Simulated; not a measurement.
Basis sets compared for C₉H₁₆B, a doped cluster cut from the lattice of diamond (B on a surface site). Charge 0, multiplicity 2. Geometry PBE-D4/def2-SVP. The program on 2 threads of AMD EPYC 7R13 on a shared host and a share (18 GiB) of an NVIDIA H100 80GB HBM3; times are rough, and most runs start from earlier orbitals.

```xyz
26

C     1.001    0.725    0.948
B    -1.260    1.088   -0.334
C    -0.422   -1.326    0.650
C     0.693   -0.290   -1.373
C     0.573   -0.616    1.587
C    -1.707   -0.564    0.521
C    -0.231    1.621    0.798
C     1.659    0.448   -0.421
C    -0.540    0.578   -1.675
C     0.237   -1.611   -0.713
H     1.751    1.199    1.621
H    -2.353    1.643   -0.433
H    -0.697   -2.307    1.120
H     1.237   -0.544   -2.310
H     0.108   -0.439    2.580
H     1.460   -1.265    1.753
H    -2.186   -0.249    1.466
H    -2.428   -0.927   -0.235
H    -0.699    1.841    1.780
H     0.058    2.613    0.363
H     1.986    1.404   -0.884
H     2.578   -0.161   -0.274
H    -0.224    1.508   -2.211
H    -1.228    0.062   -2.380
H     1.108   -2.286   -0.565
H    -0.475   -2.145   -1.378
```

Single mean-field runs in def2-TZVP are fitted with def2-universal-jkfit.

Binding counts from free atoms (C triplet, B doublet, H doublet) in the same basis, without a counterpoise term.

```
           level  functions  energy (Eh)  HOMO (eV)  LUMO (eV)  binding per atom (eV)  wall time
       HF/STO-3G         66    -370.3689      -8.81       3.14                   4.15      2.6 s
        HF/6-31G        122    -374.6013      -9.88       0.92                   3.15      2.9 s
 PBE-D4/def2-SVP        220    -376.6240      -5.54      -4.52                   4.50        6 s
PBE0-D4/def2-SVP        220    -376.6975      -6.88      -3.62                   4.46       13 s
```

Task: Estimate the rows for PBE-D4/def2-TZVP, PBE0-D4/def2-TZVP.

Result: 
```csv
level,functions,energy (Eh),HOMO (eV),LUMO (eV),binding per atom (eV),wall time
PBE-D4/def2-TZVP,406,-377.0151,-5.58,-4.56,4.45,4.9 s
PBE0-D4/def2-TZVP,406,-377.0809,-6.88,-3.62,4.39,7 s
```
